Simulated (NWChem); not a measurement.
```csv
,SMILES,formula,geometry optimised at
A,[F][In]([F])[Br],InBrF2,PBE0/def2-SVP
B,[I][Al]([Cl])[F],AlIClF,PBE0/def2-SVP
C,[O+]#[C-]->[Ag][OH],CHAgO2,PBE0/def2-SVP
D,[NH]=[V]([OH])([OH])[F],VNH3O2F,PBE0/def2-SVP
```

**Question.** Rank by dipole moment, lowest first, as NWChem gives it at SCAN/def2-SVP; def2 core potentials past Kr. Flexible species stand in one conformer each, which need not be the lowest.

**Answer.** B (0.81 D), A (1.39 D), C (3.22 D), D (3.84 D)
